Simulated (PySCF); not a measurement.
Compound: C5H9NO (charge +1 and doublet state).
Geometry (GFN2-xTB, Å), atoms numbered from 1 in this order:
```xyz
16
C5H9NO angstrom
C      2.7010   -0.0251    0.2323
C      1.4766    0.5237   -0.4107
O      1.4015    1.2266   -1.3710
N      0.2784    0.1159    0.2550
C     -0.9490    0.3283   -0.2971
C     -2.2038    0.2206    0.5908
C     -1.9974   -0.8289   -0.4043
H      2.6767   -1.1130    0.2718
H      3.5751    0.2887   -0.3334
H      2.7792    0.3536    1.2517
H      0.3640   -0.5006    1.0594
H     -0.9217    1.0410   -1.1176
H     -2.9275    1.0030    0.4007
H     -2.0441   -0.0004    1.6369
H     -1.6624   -1.8064   -0.0862
H     -2.5541   -0.8180   -1.3309
```

The hyperfine couplings belong to this conformer and change with its torsions.

The species is `CC(=[O+])NC1CC1` [radical] (charge +1).

The calculation used UKS B3LYP, pcH-1 on C H N O, non-relativistic, mean-field spin-orbit, GIAO in PySCF. Isolated species at its GFN2-xTB geometry (one conformer only). A GFN2-xTB geometry isn't a minimum of the functional, and hyperfine couplings can be far from their values at a DFT geometry, by a factor of two or more for some ions and for spin on atoms past the first row. Stability of the SCF solution: not tested.

Principal values of hyperfine tensors in MHz (contact and dipolar terms together), for some of the nuclei:

```
atom  isotope      A1      A2      A3
 H13       1H   36.94   43.19   54.14
 H16       1H   17.58   25.87   40.29
  C7      13C    3.55    4.52   66.29
  N4      14N   -1.73   -1.59   69.58
  C2      13C  -30.59  -15.71  -11.64
  C5      13C  -38.44  -34.79   27.22
  C6      13C   -2.42   -1.57   40.31
 H12       1H  -16.67  -13.92    5.34
```

Q: Give the isotropic coupling of each nucleus in MHz and in mT (g = 2.0043), and the anisotropic part.

A: a_iso = (A1 + A2 + A3)/3, Ti = Ai − a_iso; 1 mT corresponds to 28.053 MHz.

```json
{"atom": "H13", "a_iso (MHz)": "44.76", "a_iso (mT)": "1.595", "T1": "-7.82", "T2": "-1.57", "T3": "9.38"}
{"atom": "H16", "a_iso (MHz)": "27.91", "a_iso (mT)": "0.995", "T1": "-10.33", "T2": "-2.04", "T3": "12.38"}
{"atom": "C7", "a_iso (MHz)": "24.79", "a_iso (mT)": "0.884", "T1": "-21.24", "T2": "-20.27", "T3": "41.51"}
{"atom": "N4", "a_iso (MHz)": "22.09", "a_iso (mT)": "0.787", "T1": "-23.82", "T2": "-23.67", "T3": "47.49"}
{"atom": "C2", "a_iso (MHz)": "-19.32", "a_iso (mT)": "-0.689", "T1": "-11.28", "T2": "3.60", "T3": "7.67"}
{"atom": "C5", "a_iso (MHz)": "-15.34", "a_iso (mT)": "-0.547", "T1": "-23.10", "T2": "-19.45", "T3": "42.56"}
{"atom": "C6", "a_iso (MHz)": "12.11", "a_iso (mT)": "0.432", "T1": "-14.53", "T2": "-13.68", "T3": "28.20"}
{"atom": "H12", "a_iso (MHz)": "-8.41", "a_iso (mT)": "-0.300", "T1": "-8.25", "T2": "-5.50", "T3": "13.76"}
```

Q: What spin density at the nucleus of C6 lies behind its contact coupling (g_N = 1.40482)?

A: a_FC = (2μ0/3) gₑ μB g_N μN ρ(0)/(2S·h) = 800.24 MHz × g_N × ρ(0)/(2S), with ρ in bohr⁻³. With a_FC = 12.11 MHz and 2S = 1, ρ(0) = 0.01077 bohr⁻³.

Q: H11 (1H, g_N = 5.58569) isn't in the table. Its spin density at the nucleus is -0.00798 bohr⁻³. What is its contact coupling?

A: By the same relation, a_FC = -35.7 MHz. Its full tensor has the principal values -61.42, -43.32, -2.28 MHz.

Q: Name the largest traceless tensor T of the table and describe it.

A: N4: -23.8, -23.7, 47.5 MHz, axial, in the ratio −1:−1:+2, the form that spin in one p orbital centred on that nucleus gives.

Q: In a single crystal, with the field along each principal axis of the tensor of H16 in turn, what first-order splitting does this nucleus give (isotropic g, quadrupole terms neglected)?

A: 2 lines (I = 1/2), spaced by |A_i|/(g × 13.996): 0.63, 0.92, 1.44 mT along the axes of A1, A2 and A3.

The SMILES draws the unpaired electron on O3; the largest computed Mulliken spin population is on N4 (0.47 against 0.14).

The PySCF run behind this (16 atoms in its input) needed 69 s of wall time on one thread of Arm Neoverse V1, with a peak memory of 0.97 GiB. The host was shared with other jobs, which can slow a run.
